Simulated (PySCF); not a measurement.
Species: C5H5NS.
Cartesian coordinates in Å at the PBE0-D3(BJ)/def2-SVP level; atoms count from 1:
```xyz
12
C5H5NS angstrom
N      2.1971    0.8531    0.0691
C      1.9822   -0.4454   -0.1855
C      0.7315   -0.9491   -0.2509
C     -0.5112   -1.0846   -0.2426
C     -1.8570   -0.9784   -0.1823
C     -2.4391    0.2981    0.0914
S     -1.6741    1.7355    0.3589
H      3.1286    1.2378    0.1205
H      1.3869    1.4541    0.2132
H      2.8716   -1.0680   -0.3360
H     -2.5079   -1.8431   -0.3375
H     -3.5401    0.2913    0.1217
```

Theory: PySCF 2.14.0, PBE0-D3(BJ)/def2-SVP geometry optimisation, gas phase.

Masses are those of the commonest isotopes; rigid-rotor values at the optimised geometry. The values belong to one conformer with, in the numbering `[NH2:1][CH:2]=[C:3]=[C:4]=[CH:5][CH:6]=[S:7]`, C4–C5–C6–S7 0°.

Task: What are A, B and C (GHz)?

Result: Ia = 141.17, Ib = 358.66, Ic = 499.84 u·Å²; 505379 MHz·u·Å²/I gives 3580, 1409 and 1011 MHz, that is A = 3.5799, B = 1.4091, C = 1.0111 GHz.

Task: What kind of rotor is it?

Result: An asymmetric top: κ = (2 × 1409 − 3580 − 1011)/(3580 − 1011) = -0.69.

Task: Is it planar, by Δ = Ic − Ia − Ib?

Result: Planar: Δ = Ic − Ia − Ib = 0.00 u·Å². For a rigid frame Δ = −2 Σ m c², so it vanishes when all atoms lie in the ab plane; here none is more than 0.01 Å from it.

Task: Which lines would a microwave search look for?

Result: The dipole components are |μa| = 4.65 D, |μb| = 0.13 D, |μc| = 0.00 D; the mirror of this Cs structure is the ab plane, so μc vanishes by symmetry and there are no c-type lines. Intensities carry the squares of the components, which stand as 1.00 : 0.00 (a : b). Some lines, for components of 0.1 D or more:

```
type  branch         J(Ka,Kc)    MHz  lower level (cm⁻¹)
   a       Q  1(1,0) ← 1(1,1)    398               0.153
   a       Q  2(1,1) ← 2(1,2)   1194               0.301
   a       R  1(0,1) ← 0(0,0)   2420               0.000
   b       Q  1(1,0) ← 1(0,1)   2569               0.081
   b       R  2(0,2) ← 1(1,1)   2620               0.153
   b       Q  2(1,1) ← 2(0,2)   3017               0.241
   a       R  2(1,2) ← 1(1,1)   4442               0.153
   b       R  1(1,1) ← 0(0,0)   4591               0.000
   a       R  2(0,2) ← 1(0,1)   4790               0.081
   a       R  2(1,1) ← 1(1,0)   5238               0.166
   b       Q  2(2,0) ← 2(1,1)   6562               0.341
   b       R  2(1,2) ← 1(0,1)   6613               0.081
   b       Q  2(2,1) ← 2(1,2)   7706               0.301
   b       R  2(2,1) ← 1(1,0)  11751               0.166
   b       R  2(2,0) ← 1(1,1)  12199               0.153
```

Task: Estimate the classical rotational partition function at 10 K, 25 K and 500 K.

Result: Point group Cs, symmetry number σ = 1; q = (√π/σ)·√((kT/h)³/(ABC)), k/h = 20836.6 MHz/K: 2360 at 10 K, 9330 at 25 K, 835000 at 500 K.

Whether it is a minimum is left open (no frequencies). Zero-point vibration and centrifugal distortion are left out. Quadrupole hyperfine structure (14N) is left out.

Cost: the PBE0-D3(BJ)/def2-SVP geometry optimisation behind this (12 atoms in its input) needed 50 s of wall time on one thread of AMD EPYC 9R45, with a peak memory of 0.72 GiB. The host was shared, so the time is rough.
